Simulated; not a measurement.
Isolated molecules relaxed with PBE0-D4/def2-TZVP; ΔE leaves out vibrations. CCSD(T)/CBS adds triple-zeta CCSD(T) − MP2 to the extrapolated MP2 energy (def2 sets, frozen cores). This one scheme is used for every species. DFT in def2-TZVPP. B3LYP here is the variant with VWN-RPA as its local correlation; programs differ in this. One conformer a species, not always the lowest.

Reaction (ligand exchange at a B–C bond): `CB(F)[SiH3]` + CH₃NH₂ → `CNB(F)[SiH3]` + CH₄

`CB(F)[SiH3]`:

Z-matrix (Å, degrees):
```
C
B 1 1.557
H 1 1.096 2 109.9
H 1 1.092 2 113.7 3 122.6
H 1 1.096 2 109.8 3 -114.9
F 2 1.332 1 118.9 3 -123.0
Si 2 2.045 1 124.9 3 57.2
H 7 1.490 2 110.4 1 -122.3
H 7 1.490 2 110.2 1 118.7
H 7 1.489 2 111.8 1 -1.7
```

CH₃NH₂:

Cartesian coordinates in Å:
```
C -0.446 0.257 0.242
N 0.853 -0.131 -0.282
H -1.255 -0.470 0.080
H -0.751 1.202 -0.213
H -0.365 0.432 1.317
H 0.803 -0.288 -1.280
H 1.160 -1.001 0.135
```

`CNB(F)[SiH3]`:

```xyz
12

C    -1.657   -0.434   -0.375
N    -0.595   -1.018    0.408
B     0.695   -0.543    0.614
F     1.496   -1.293    1.399
Si    1.502    1.161   -0.143
H    -1.309    0.495   -0.827
H    -1.975   -1.103   -1.180
H    -2.529   -0.203    0.243
H    -0.838   -1.888    0.861
H     0.560    1.951   -0.987
H     2.690    0.832   -0.980
H     1.961    2.042    0.967
```

CH₄:

Cartesian coordinates in Å:
```
C 0.000 0.000 0.000
H -0.104 -0.586 0.913
H -0.956 0.459 -0.248
H 0.313 -0.651 -0.816
H 0.748 0.778 0.151
```

```csv
level,ΔE (kJ/mol),difference from CCSD(T)/CBS
PBE-D4,-140.6,-0.6
r2SCAN-D4,-142.6,-2.6
PBE0-D4,-140.2,-0.2
B3LYP-D4,-144.5,-4.5
ωB97X-V,-138.4,1.6
ωB97M-V,-140.4,-0.4
PBE,-137.7,2.3
r2SCAN,-141.7,-1.7
PBE0,-137.7,2.3
HF/def2-TZVPP,-135.3,4.7
MP2/def2-TZVPP,-144.4,-4.4
CCSD/def2-TZVPP,-139.4,0.6
CCSD(T)/def2-TZVPP,-141.3,-1.3
HF/def2-QZVPP,-134.7,5.3
MP2/def2-QZVPP,-143.5,-3.5
SCS-MP2/def2-QZVPP,-141.5,-1.5
CCSD(T)/CBS,-140.0,0
```

Largest T1 diagnostic among the species: 0.013.

In def2-TZVPP, CCSD(T) changes the Hartree–Fock value by −6.0 kJ/mol (the triples alone add −1.9 kJ/mol) and MP2 changes it by −9.1 kJ/mol. The D4 term adds −4.4 kJ/mol with B3LYP and −2.5 kJ/mol with PBE0; it sums over pairs of atoms, weighted by their polarisabilities, and B3LYP, whose exchange is more repulsive, gets the larger term.

CCSD(T)/CBS has its own doubt, a few kJ/mol and more with outer-core shells, so smaller differences from it don't rank the levels.

Wall-clock times of runs on species here (5 to 12 atoms): PBE-D4/def2-TZVPP single point (4 runs), 0.3 to 3.3 s each on 2 to 4 threads; B3LYP-D4/def2-TZVPP single point (4 runs), 0.4 to 5.5 s each on 2 to 4 threads; B97M-V/def2-TZVPP single point (3 runs), 1 to 12 s each on 2 threads; wB97M-V/def2-TZVPP single point (4 runs), 0.9 to 16 s each on 2 to 4 threads; MP2/def2-QZVPP single point (3 runs), 4.9 to 56 s each on 2 to 4 threads; CCSD(T)/def2-TZVPP single point (4 runs), 0.55 s to 2.9 min each on 2 to 4 threads. The processor was Arm Neoverse V2 (where recorded). Some hosts were shared with other jobs. The program was a development build.
